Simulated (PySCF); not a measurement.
Finite-field polarisability of Ta⁺ (tantalum, charge +1)

[Xe] 4f14 5d3 6s1, high-spin 5F determinant. Calculation: PySCF 2.14, in def2-TZVPPD with the def2 core potential (60 electrons) (6s5p3d2f1g, 59 functions); scalar relativity through the core potential. Frozen: 5s2 5p6. Energy changes in a uniform field (μhartree):

```
axis  F (au)        HF       MP2      CCSD   CCSD(T)
   x   0.002  -102.773   -97.468   -97.862   -97.826
   x   0.004  -411.162  -389.985  -391.552  -391.413
   y   0.002  -102.773   -97.468   -97.862   -97.826
   y   0.004  -411.162  -389.985  -391.552  -391.413
   z   0.002  -102.773   -97.468   -97.862   -97.826
   z   0.004  -411.162  -389.985  -391.552  -391.413
```

(1) Derive α along x at CCSD(T) from the two fields.

(2) And the mean polarisability at each level?

Spin-orbit coupling, absent here, splits the open shell strongly.

Answers

(1) With ΔE = −αF²/2 − γF⁴/24, α = −(16 ΔE(F) − ΔE(2F))/(6F²) = 48.91 bohr³.

(2) HF 51.38, MP2 48.73, CCSD 48.93, CCSD(T) 48.91 bohr³.
